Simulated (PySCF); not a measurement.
A series of related molecules.

All values: PBE0/pcSseg-1 (PySCF) at GFN2-xTB geometries, gas phase, one conformer each.

Task: Rank by HOMO–LUMO gap, lowest first.
A. `NCC1C([SiH3])([SiH2]C=1)[SiH3]`
B. `CC(=O)C1=C[SiH2]C1([SiH3])[SiH3]`
C. `[SiH3]C1([SiH3])C=C[SiH2]1`
D. `[SiH3]OC1=C[SiH2]C1([SiH3])[SiH3]`
E. `CC#CC1=C[SiH2]C1([SiH3])[SiH3]`
F. `C1[SiH2]C(C=1C(N)=O)([SiH3])[SiH3]`

Result: B (5.34 eV), E (5.56 eV), F (5.75 eV), A (6.30 eV), C (6.70 eV), D (6.83 eV).

Task: Rank by LUMO energy, highest first.
A. `[SiH3]C1([SiH3])C=C[SiH2]1`
B. `NC(=O)C1=C[SiH2]C1([SiH3])[SiH3]`
C. `COCC1=C[SiH2]C1([SiH3])[SiH3]`
D. `[SiH3]C1([SiH3])C(=C[SiH2]1)O[SiH3]`
E. `FC(F)C1=C[SiH2]C1([SiH3])[SiH3]`
F. `C1(C#CC)=C[SiH2]C1([SiH3])[SiH3]`

Result: D (-0.02 eV), C (-0.39 eV), A (-0.54 eV), E (-1.02 eV), F (-1.16 eV), B (-1.51 eV).

All values together:

```
                           SMILES                          change     formula  μ (D)  HOMO (eV)  LUMO (eV)  lowest IAO charge (e)  highest IAO charge (e)  lowest Hirshfeld charge (e)  highest Hirshfeld charge (e)
       [SiH3]C1([SiH3])C=C[SiH2]1                          parent    C3H10Si3   0.65      -7.23      -0.54             -0.740 (C)             +0.746 (Si)                   -0.228 (C)                   +0.347 (Si)
  FC(F)C1=C[SiH2]C1([SiH3])[SiH3]         H on C replaced by CHF2  C4H10F2Si3   2.45      -7.55      -1.02             -0.738 (C)             +0.761 (Si)                   -0.231 (C)                   +0.358 (Si)
 C=C(C)C1=C[SiH2]C1([SiH3])[SiH3]  H on C replaced by isopropenyl    C6H14Si3   1.18      -6.82      -1.30             -0.743 (C)             +0.749 (Si)                   -0.226 (C)                   +0.342 (Si)
    COCC1=C[SiH2]C1([SiH3])[SiH3]      H on C replaced by CH2OCH3   C5H14OSi3   2.27      -7.03      -0.39             -0.740 (C)             +0.755 (Si)                   -0.230 (C)                   +0.346 (Si)
  [SiH3]C1([SiH3])[SiH2]C=C1C1CC1          H on C replaced by cPr    C6H14Si3   1.16      -6.72      -0.38             -0.737 (C)             +0.750 (Si)                   -0.228 (C)                   +0.338 (Si)
[SiH3]OC1=C[SiH2]C1([SiH3])[SiH3]        H on C replaced by OSiH3   C3H12OSi4   1.32      -6.85      -0.02             -0.753 (C)             +0.873 (Si)                   -0.236 (C)                   +0.401 (Si)
   N#CCC1=C[SiH2]C1([SiH3])[SiH3]        H on C replaced by CH2CN   C5H11NSi3   3.63      -7.46      -0.91             -0.740 (C)             +0.758 (Si)                   -0.230 (C)                   +0.352 (Si)
   CC#CC1=C[SiH2]C1([SiH3])[SiH3]     H on C replaced by propynyl    C6H12Si3   1.39      -6.72      -1.16             -0.736 (C)             +0.748 (Si)                   -0.227 (C)                   +0.343 (Si)
    CCOC1=C[SiH2]C1([SiH3])[SiH3]        H on C replaced by OC2H5   C5H14OSi3   2.02      -6.68       0.09             -0.751 (C)             +0.765 (Si)                   -0.236 (C)                   +0.339 (Si)
     NCC1=C[SiH2]C1([SiH3])[SiH3]       H on C replaced by CH2NH2   C4H13NSi3   1.27      -6.82      -0.52             -0.741 (C)             +0.747 (Si)                 -0.230 (N/C)                   +0.340 (Si)
 CC(=O)C1=C[SiH2]C1([SiH3])[SiH3]        H on C replaced by COCH3   C5H12OSi3   3.18      -7.49      -2.15             -0.736 (C)             +0.754 (Si)                   -0.231 (C)                   +0.354 (Si)
 NC(=O)C1=C[SiH2]C1([SiH3])[SiH3]        H on C replaced by CONH2  C4H11NOSi3   4.21      -7.26      -1.51             -0.736 (C)             +0.761 (Si)                   -0.240 (O)                   +0.354 (Si)
```

Conformers: `[F:1][CH:2]([F:3])[C:4]1=[CH:5][SiH2:6][C:7]1([SiH3:8])[SiH3:9]` with F1–C2–C4–C5 -121°; `[CH2:1]=[C:2]([CH3:3])[C:4]1=[CH:5][SiH2:6][C:7]1([SiH3:8])[SiH3:9]` with C1–C2–C4–C5 180°; `[CH3:1][O:2][CH2:3][C:4]1=[CH:5][SiH2:6][C:7]1([SiH3:8])[SiH3:9]` with C1–O2–C3–C4 168°, O2–C3–C4–C5 130°; `[SiH3:1][C:2]1([SiH3:3])[SiH2:4][CH:5]=[C:6]1[CH:7]1[CH2:8][CH2:9]1` with C5–C6–C7–C8 35°; `[SiH3:1][O:2][C:3]1=[CH:4][SiH2:5][C:6]1([SiH3:7])[SiH3:8]` with Si1–O2–C3–C4 0°; `[N:1]#[C:2][CH2:3][C:4]1=[CH:5][SiH2:6][C:7]1([SiH3:8])[SiH3:9]` with C2–C3–C4–C5 -89°; `[CH3:1][CH2:2][O:3][C:4]1=[CH:5][SiH2:6][C:7]1([SiH3:8])[SiH3:9]` with C1–C2–O3–C4 180°, C2–O3–C4–C5 0°; `[NH2:1][CH2:2][C:3]1=[CH:4][SiH2:5][C:6]1([SiH3:7])[SiH3:8]` with H–N1–C2–C3 63° and -55°, N1–C2–C3–C4 88°; `[CH3:1][C:2](=[O:3])[C:4]1=[CH:5][SiH2:6][C:7]1([SiH3:8])[SiH3:9]` with C1–C2–C4–C5 0°; `[NH2:1][C:2](=[O:3])[C:4]1=[CH:5][SiH2:6][C:7]1([SiH3:8])[SiH3:9]` with H–N1–C2–O3 180° and 1°, N1–C2–C4–C5 33°.

Task: Give the shifts from the parent, `[SiH3]C1([SiH3])C=C[SiH2]1`.

Result: 
```tsv
SMILES	change in μ (D)	change in HOMO (eV)	change in LUMO (eV)
FC(F)C1=C[SiH2]C1([SiH3])[SiH3]	+1.80	-0.32	-0.48
C=C(C)C1=C[SiH2]C1([SiH3])[SiH3]	+0.53	+0.41	-0.76
COCC1=C[SiH2]C1([SiH3])[SiH3]	+1.62	+0.20	+0.15
[SiH3]C1([SiH3])[SiH2]C=C1C1CC1	+0.51	+0.51	+0.16
[SiH3]OC1=C[SiH2]C1([SiH3])[SiH3]	+0.67	+0.38	+0.52
N#CCC1=C[SiH2]C1([SiH3])[SiH3]	+2.98	-0.23	-0.37
CC#CC1=C[SiH2]C1([SiH3])[SiH3]	+0.74	+0.51	-0.62
CCOC1=C[SiH2]C1([SiH3])[SiH3]	+1.37	+0.55	+0.63
NCC1=C[SiH2]C1([SiH3])[SiH3]	+0.62	+0.41	+0.02
CC(=O)C1=C[SiH2]C1([SiH3])[SiH3]	+2.53	-0.26	-1.61
NC(=O)C1=C[SiH2]C1([SiH3])[SiH3]	+3.56	-0.03	-0.97
```

Timing: 12 timed runs behind this (PBE0/pcSseg-1 NMR shielding; inputs of 16 to 23 atoms) needed 54 s to 1.9 min of wall time each (median 87 s), on one thread of various Arm Neoverse and Intel Xeon processors. The hosts were shared, so the times are rough.
